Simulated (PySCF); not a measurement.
A PySCF script (with the pyscf-properties extension) for the NMR shieldings of SMILES C[C@@H]1[Se][CH2][Ge@H]1[F], C3H7FGeSe, on a GFN2-xTB geometry:

```python
import basis_set_exchange as bse
import numpy as np
from pyscf import gto, dft
from pyscf.prop import nmr

atoms = """
C    -1.919265   -0.567249   -0.023394
C    -0.603904   -0.363464   -0.741965
Se    0.815900   -1.704741   -0.243691
C     2.065739   -0.183176    0.027845
Ge    0.596663    1.146668   -0.180877
F     0.955042    2.243718   -1.521467
H    -2.360857   -1.525250   -0.297800
H    -1.779518   -0.550299    1.056396
H    -2.614518    0.226696   -0.296285
H    -0.741266   -0.414348   -1.824462
H     2.811749   -0.162718   -0.764579
H     2.561478   -0.253288    0.992541
H     0.208368    2.107937    0.938759
"""
names = dict.fromkeys(["C", "Se", "Ge", "F", "H"], "pcSseg-1")
basis = {el: gto.basis.parse(bse.get_basis(n, elements=[el], fmt="nwchem")) for el, n in names.items()}
mol = gto.M(atom=atoms, basis=basis, charge=0, verbose=0)
mf = dft.RKS(mol, xc="PBE0")
mf.grids.level = 2
mf.grids.alignment = dft.numint.BLKSIZE   # the property module wants whole blocks of grid points
mf.conv_tol = 1e-9
mf.kernel()

calc = nmr.RKS(mf)   # GIAO
C = mf.mo_coeff
Co = C[:, mf.mo_occ > 0]
resp = mf.gen_response(singlet=True, hermi=2)
def vind(x):   # induced exchange potential for any number of trial vectors
    d = np.einsum("pi,xij,qj->xpq", C, 2 * x.reshape(-1, C.shape[1], Co.shape[1]), Co, optimize=True)
    return np.einsum("xpq,pi,qj->xij", resp(d - d.transpose(0, 2, 1)), C, Co, optimize=True).ravel()
mo1, _ = nmr.rhf.solve_mo1(calc, with_cphf=vind)
sigma = calc.kernel(mo1)
for i, s in enumerate(sigma):   # ppm
    print("%2d %-2s %9.2f" % (i, mol.atom_pure_symbol(i), np.trace(s) / 3))
```

Q: Give the expected output.

A: 
```
 0 C     163.50
 1 C     127.56
 2 Se   1488.81
 3 C     157.11
 4 Ge   1231.83
 5 F     348.45
 6 H      30.08
 7 H      29.86
 8 H      30.07
 9 H      26.92
10 H      28.26
11 H      28.83
12 H      25.32
```

These numbers come from an equivalent density-fitted implementation of the same equations, which agrees with the script to about 0.01 ppm for H and up to a few tenths of a ppm for heavy atoms, so last digits may differ.

Relativistic effects, spin–orbit coupling among them, are left out; they matter for Ge, Se and for the light atoms bonded to it.

Size and cost of the density-fitted run: 185 basis functions, 54 s wall time on 1 thread of an Arm Neoverse N1, shared host; peak memory 0.78 GiB.
